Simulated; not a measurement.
Values are calculated unless marked as measured or tabulated.
N2+, configuration [He] 2s1 2p2 (not the ground configuration).

Code: a radial shooting solver on a logarithmic mesh with Libxc functionals. Model: Dirac Kohn-Sham, XLYP, spin-unpolarised, spherical densities, finite nucleus; open shells are shared between the two j in proportion to 2j + 1; Fermi nuclear charge, rms radius 2.5582 fm.

Energy parts (Ry):
part                      energy
total                 -105.14728
kinetic                105.03412
electron-nucleus      -235.47644
Hartree                 36.87105
exchange-correlation   -11.57601

Orbitals (lengths in bohr, moments of r in powers of bohr; r(max) is where P^2 peaks):
orbital      occ.  eigenvalue (Ry)  <1/r>  r(max)     <r>    <r^2>
1s1/2           2        -31.18159  6.653  0.1480  0.2293  0.07109
2s1/2           1         -3.58730  1.235  0.9557   1.177    1.643
2p1/2    0.666667         -2.73958  1.140  0.8567   1.145    1.629
2p3/2     1.33333         -2.73739  1.139  0.8574   1.146    1.632

The highest occupied level is 2p3/2 at -37.244 eV. The density falls to 0.001 e/bohr^3 at r = 2.74 bohr. The electron density at the nucleus is 208.8 e/bohr^3.

Time and hardware: the calculation behind this took 0.05 s of wall time on one thread (processor not recorded).
